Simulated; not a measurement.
Results of a calculation; reference values are marked as such.
Correlation energies from several functionals, in hartree. Species: Rg [Rn] 5f14 6d10 7s1; Tc33+ [Ne]; Be+ [He] 2s1. Level of theory: non-relativistic Kohn-Sham, PBE, spin-polarised, spherical densities, point nucleus (a radial shooting solver on a logarithmic mesh with Libxc functionals). Every spin shell is full or empty, so the densities are truly spherical. Functionals are evaluated on that one density, not self-consistently.

| functional | Rg | Tc33+ | Be+ |
|---|---|---|---|
| PW92 | -12.087 | -1.2549 | -0.17273 |
| Wigner | -6.0209 | -0.55655 | -0.10851 |
| Chachiyo | -11.967 | -1.2468 | -0.16931 |
| PBE | -7.3495 | -0.44122 | -0.053867 |
| PBEsol | -8.1628 | -0.52878 | -0.068684 |
| LYP | -6.1981 | -0.48790 | -0.061587 |
| PW91 | -7.8488 | -0.53570 | -0.061942 |
| OP (B88) | -6.1180 | -0.50884 | -0.068490 |
| TPSS | -7.3429 | -0.44518 | -0.052096 |
| revTPSS | -7.3933 | -0.45096 | -0.054998 |
| SCAN | -7.4014 | -0.43161 | -0.050338 |
| B95 | -9.1889 | -0.68349 | -0.062141 |

Cost: 3 timed runs behind this took 0.07 to 0.35 s of wall time each, on one thread (processor not recorded).
